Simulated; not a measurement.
Values are calculated unless marked as measured or tabulated.
Species: Rn53+. Configuration: [Ar] 3d10 4s2 4p3.

Level of theory: scalar-relativistic Kohn-Sham, LB94 model potential, spin-polarised, spherical densities, finite nucleus; open shells are filled with parallel spins first (spin-orbit coupling, left out, can overturn this in heavy ions); Fermi nuclear charge, rms radius 5.6915 fm (a radial shooting solver on a logarithmic mesh with Libxc functionals).

Energy parts (hartree):
kinetic: 24849.7057
electron-nucleus: -49787.8310
Hartree: 3848.4589
(The LB94 potential has no energy functional, so no total or exchange-correlation energy is given.)

Orbitals (lengths in bohr, moments of r in powers of bohr):
| orbital | occ. | eigenvalue (hartree) | <r^2> |
|---|---|---|---|
| 1s up | 1 | -3742.278 | 0.0003144 |
| 1s down | 1 | -3742.267 | 0.0003144 |
| 2s up | 1 | -770.4596 | 0.004721 |
| 2s down | 1 | -770.3715 | 0.004722 |
| 2p up | 3 | -670.3751 | 0.004085 |
| 2p down | 3 | -670.2479 | 0.004086 |
| 3s up | 1 | -266.0452 | 0.02946 |
| 3s down | 1 | -265.9964 | 0.02951 |
| 3p up | 3 | -237.5058 | 0.03054 |
| 3p down | 3 | -237.4693 | 0.03059 |
| 3d up | 5 | -211.0782 | 0.02497 |
| 3d down | 5 | -211.0414 | 0.02501 |
| 4s up | 1 | -129.1411 | 0.1146 |
| 4s down | 1 | -128.9997 | 0.1140 |
| 4p up | 3 | -118.4406 | 0.1236 |
| 4p down | 0 | -118.2505 | 0.1229 |
| 4d up | 0 | -108.0280 | 0.1213 |
| 4d down | 0 | -107.8887 | 0.1204 |
| 5s up | 0 | -76.64100 | 0.3180 |
| 5s down | 0 | -76.40809 | 0.3189 |

The highest occupied level is 4p up at -3222.9 eV. Summed over all electrons, <r^2> = 1.126 bohr^2, which gives a Langevin (diamagnetic) susceptibility term of -0.892 x 10^-6 cm^3/mol. Spin moment in Bohr magnetons: 3.

Timing: the run behind this took 0.3 s on one thread (processor not recorded).
